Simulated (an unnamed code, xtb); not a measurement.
Gas-phase reaction 4 R1 + R2 → 2 P1 + P2 + P3 + P4, each structure at its B3LYP-D3(BJ)/def2-TZVP stationary point, reached from a drawn start (curvature not checked).
P1: CH4 (SMILES C), charge 0, multiplicity 1.
R1, H2 (SMILES [H][H]) (charge 0, multiplicity 1):
```csv
atom,x (Å),y (Å),z (Å)
H,0.0000,0.0000,0.3720
H,0.0000,0.0000,-0.3720
```
P2, HCl (SMILES Cl) (charge 0, multiplicity 1, Z-matrix in Å and degrees):
```
Cl
H 1 1.2820
```
P3: HF (SMILES F), charge 0, multiplicity 1.
P4, SiH4 (SMILES [SiH4]) (charge 0, multiplicity 1):
```xyz
5

Si     0.00000     0.00000     0.00000
H      0.85468     0.85468     0.85468
H     -0.85468    -0.85468     0.85468
H     -0.85468     0.85468    -0.85468
H      0.85468    -0.85468    -0.85468
```
R2, C2H6ClFSi (SMILES C[Si](C)(F)Cl) (charge 0, multiplicity 1):
| atom | x (Å) | y (Å) | z (Å) |
|---|---|---|---|
| Si | 0.0642 | -0.6330 | 0.0547 |
| F | 0.1496 | -1.7396 | -1.1038 |
| C | -1.5890 | 0.1946 | -0.0458 |
| C | 1.5160 | 0.5039 | -0.1124 |
| Cl | 0.2039 | -1.6490 | 1.8497 |
| H | -1.6980 | 0.9325 | 0.7510 |
| H | -1.7026 | 0.7047 | -1.0049 |
| H | -2.3934 | -0.5355 | 0.0533 |
| H | 2.4521 | -0.0529 | -0.0506 |
| H | 1.5112 | 1.2521 | 0.6822 |
| H | 1.4860 | 1.0223 | -1.0733 |

P less R. No zero-point or thermal terms.

Correlated levels freeze the cores.

Programs: unnamed code (Gaussian orbitals); xtb for the GFN methods. All values are computed, each at the level named.

**Question.** One of these levels gives 165.7 kJ/mol for the reaction energy. Name it.
(A) B3LYP/def2-TZVPP
(B) MP2/cc-pV(T+d)Z
(C) SVWN5/def2-TZVPP
(D) GFN2-xTB

**Answer.** C, SVWN5/def2-TZVPP. The others give -39.6 (GFN2-xTB), 139.0 (B3LYP/def2-TZVPP), 183.2 (MP2/cc-pV(T+d)Z)

The unnamed code is an electronic-structure program.
